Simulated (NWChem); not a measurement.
|  | SMILES | formula | geometry optimised at |
|---|---|---|---|
| A | [NH2][Ge][Cl] | GeNH2Cl, singlet | PBE0/def2-SVP |
| B | CCF | C2H5F | PBE0/def2-SVP |
| C | N[Si]Cl | SiNH2Cl, singlet | PBE0/def2-SVP |
| D | [NH2][Pb][Cl] | PbNH2Cl, singlet | PBE0/def2-SVP |

Task: Rank by vertical ionisation energy (ΔSCF), lowest first, as NWChem gives it at B3LYP/def2-SVP; def2 core potentials past Kr. Flexible species stand in one conformer each, which need not be the lowest.

Result: D (8.96 eV), C (9.36 eV), A (9.71 eV), B (11.86 eV)
